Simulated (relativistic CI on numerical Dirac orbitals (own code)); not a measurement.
Computed by Dirac-Coulomb-Breit CI, separate exchange-only KLI orbitals for each configuration, model QED (radiative potential, 1s self-energy scaled to tabulated hydrogen-like ionisation energies), unscaled Slater integrals (own radial code, finite nucleus).

The strongest absorption lines from the ground level of an ion, among the configurations computed and to levels below about 2030 eV (vacuum wavelength in nm, gf): 1.0182 (0.001), 1.0296 (0.0049), 1.4105 (0.79), 1.4130 (1.4), 1.4437 (0.013), 1.4652 (0.58), 1.5220 (0.18), 1.5384 (0.0019).

(1) Which ion is it?
A. No81+
B. Ra65+
C. No77+
D. No79+

Results:

(1) D. No79+ has 23 electrons and the ground level 3s²3p⁶3d⁵ ²D5/2; the strongest line goes to 3s²3p⁵3d⁶ ²D°5/2. The pattern of lines fixes the number of electrons, and along that sequence the line energies rise steadily with the charge (about as its square where n changes within one kind of shell, about linearly where n is kept but much faster in heavy ions where fine structure, which grows about as Z⁴, sets the gap, and irregularly where shells cross), which fixes Z. Configurations outside the model, such as inner-shell arrays, can give stronger lines. At this charge energies of transitions that change n are usually good to better than 1 %, and those within a shell (Δn = 0) to a few per cent.

LS names give the leading component of a level, which can be under half, so a name can repeat, a term be missing and a line seem to break the LS rules.

The run behind this needed 1.3 s of wall time on one thread (processor not recorded).
